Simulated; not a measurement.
Reactions of C$_{8}$H$_{18}$, SMILES `CCCC(C)(C)CC`.

Gas-phase electronic energies from the program, PBE0-D4/def2-TZVP geometries. CBS: MP2 limit from def2 TZ/QZ plus the TZ coupled-cluster correction, frozen cores. This one scheme is used for every species. Functionals use def2-TZVPP. Triplets are unrestricted, without spin–orbit coupling. Each species was taken in one conformer, which may not be the lowest.

```csv
reaction,CCSD(T)/CBS(def2) (eV)
`CCCC(C)(C)CC` + H₂ → `CCC(C)(C)CC` + CH₄,?
`CCCC(C)(C)CC` + `F[SiH](Cl)S[SiH2]Cl` → `C[Si@@H](Cl)S[Si@@H](F)Cl` + `CCCC(C)(C)C`,?
`CCCC(C)(C)CC` + CH₄ → `CCCC(C)(C)C` + ethane,?
`CCCC(C)(C)CC` + H₂S → `CCC(C)(C)S` + propane,0.04
`CCCC(C)(C)CC` + acetic acid → `CCC(C)(C)OC(C)=O` + propane,0.24
`CCCC(C)(C)CC` → `CCC(C)CC(C)C`,0.02
`CCCC(C)(C)CC` + H₂ → `CCCC(C)CC` + CH₄,-0.62
`CCCC(C)(C)CC` → `CC(C)CC(C)(C)C`,0.02
`CCCC(C)(C)CC` + `C1CCCCC1` → `CCCC1CCCCC1` + `CCC(C)C`,-0.22
`CCCC(C)(C)CC` → `CCCC(C)(C)C` + `[CH2]` (triplet),4.49
```

Question: Fill in the missing values. (An estimate is asked.)

Answer: the program gave: `CCCC(C)(C)CC` + H₂ → `CCC(C)(C)CC` + CH₄: -0.69 eV; `CCCC(C)(C)CC` + `F[SiH](Cl)S[SiH2]Cl` → `C[Si@@H](Cl)S[Si@@H](F)Cl` + `CCCC(C)(C)C`: -0.64 eV; `CCCC(C)(C)CC` + CH₄ → `CCCC(C)(C)C` + ethane: +0.07 eV.

Largest T1 diagnostic: 0.015, for `CC(=O)O`.

Wall times of runs on species here (2 to 27 atoms): PBE0-D4/def2-TZVPP single point (20 runs), 0.05 to 23 s each on 2 to 6 threads, plus one NVIDIA H100 GPU for 13 of the runs; CCSD(T)/def2-TZVPP single point (20 runs), 0.1 to 55 s each on 2 to 6 threads, plus one NVIDIA H100 GPU for 13 of the runs. The processor was AMD EPYC 7R13 (where recorded). Some hosts and some GPUs were shared, and the program was a development build.
